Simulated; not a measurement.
A set of 12 reactions (substitution), with CCSD(T)/CBS values in kJ/mol:

```json
{"reaction": "`Br/C=C/I` + H–F → `F/C=C/Br` + HI", "ΔE": "49.5"}
{"reaction": "`C/C=C/CF` + `O[SiH2]CS` → `CSC[SiH2]O` + `C=CCF`", "ΔE": "14.1"}
{"reaction": "`C=[CH][GeH2][OH]` + `C[SiH2]N` → `C=CN[SiH2]C` + `[OH][GeH3]`", "ΔE": "33.8"}
{"reaction": "`COCC(=N)O` + CH₃NH₂ → `CNCOC` + `N=CO`", "ΔE": "21.1"}
{"reaction": "`O[CH2][GeH3]` + `C[SiH2]N` → `C[SiH2]NCO` + GeH₄", "ΔE": "12.1"}
{"reaction": "`CO[Si](O)(Cl)Cl` + `[OH][Ti]([SH])([Cl])[Cl]` → `C[O][Ti]([SH])([Cl])[Cl]` + `O[Si](O)(Cl)Cl`", "ΔE": "-22.0"}
{"reaction": "`O/C([SiH3])=C/[SiH3]` + HCl → `O/C(Cl)=C/[SiH3]` + SiH₄", "ΔE": "41.5"}
{"reaction": "`CC(C)CF` + `N=CO` → `N=COCF` + `CCC`", "ΔE": "57.5"}
{"reaction": "`CC(O)F` + HCl → `OC(F)Cl` + CH₄", "ΔE": "24.3"}
{"reaction": "`OC1(F)COC1` + HCl → `FC1(Cl)COC1` + H₂O", "ΔE": "-0.5"}
{"reaction": "`OBCF` + `[NH2][AlH2]` → `FC[NH][AlH2]` + `BO`", "ΔE": "35.3"}
{"reaction": "`CCCOCF` + H₂S → `FCOCS` + `CC`", "ΔE": "19.4"}
```

Calculated with an electronic-structure code (gas phase, PBE0-D4/def2-TZVP geometries, no zero-point term in ΔE). CCSD(T)/CBS is the MP2 limit (def2-TZVPP, def2-QZVPP) plus CCSD(T) − MP2 in def2-TZVPP, frozen cores. This one scheme is used for every species. Double bonds are as drawn, so ΔE can hold a change between cis and trans. Functionals use def2-TZVPP. B3LYP here is the variant with VWN-RPA as its local correlation; programs differ in this. def2 core potentials past Kr. For Br, Ge, I, Ti outer-core shells are correlated without core-valence functions, which leaves a few kJ/mol of doubt a bond. Scalar relativity is left out up to krypton. Each species was taken in one conformer, which may not be the lowest.

Q: Give the mean, mean absolute and largest difference (level minus CCSD(T)/CBS, kJ/mol) for: PBE0-D4, B3LYP-D4, ωB97X-V, B2PLYP, PBE, r2SCAN, PBE0, HF/def2-TZVPP, MP2/def2-TZVPP, SCS-MP2/def2-TZVPP, CCSD/def2-TZVPP, MP2/def2-QZVPP, SCS-MP2/def2-QZVPP, CCSD/CBS(def2). (Best estimate.)

A: the program gave:
```tsv
level	mean	mean absolute	largest
PBE0-D4	-4.6	5.6	-15.5
B3LYP-D4	-5.3	6.2	-17.8
ωB97X-V	-4.2	6.3	-25.1
B2PLYP	-4.2	5.5	-14.9
PBE	-7.6	8.2	-20.5
r2SCAN	-5.6	7.1	-21.0
PBE0	-5.0	6.8	-20.1
HF/def2-TZVPP	-3.6	8.8	-37.5
MP2/def2-TZVPP	-0.5	2.5	9.2
SCS-MP2/def2-TZVPP	-1.7	2.6	-5.1
CCSD/def2-TZVPP	-0.2	3.7	-13.5
MP2/def2-QZVPP	0.1	3.1	14.4
SCS-MP2/def2-QZVPP	-1.1	1.8	-3.9
CCSD/CBS(def2)	0.9	1.7	-4.8
```

The largest T1 diagnostic in the set is 0.026, for `[OH][Ti]([SH])([Cl])[Cl]` (customary mark 0.02).

CCSD(T)/CBS is a level of theory with its own doubt, and the functionals carry their triple-zeta basis error, so these figures describe this set and don't rank the functionals.

Wall-clock times of runs on species here (2 to 15 atoms): PBE0-D4/def2-TZVPP single point (44 runs), 0.15 to 10 s each on 2 to 4 threads, plus one NVIDIA H100 GPU for 4 of the runs; wB97X-V/def2-TZVPP single point (44 runs), 0.4 to 18 s each on 2 to 4 threads, plus one NVIDIA H100 GPU for 4 of the runs; PBE0-D4/def2-TZVP relaxation (44 runs), 0.6 s to 1.7 min each on 2 to 4 threads, plus one NVIDIA H100 GPU for 4 of the runs; PBE0-D4/def2-TZVP vibrational analysis (35 runs), 0.8 s to 4 min each on 2 to 4 threads. They ran on various AMD EPYC, Arm Neoverse and Intel Xeon processors (where recorded). Some hosts and some GPUs were shared with other jobs. The program was a development build.
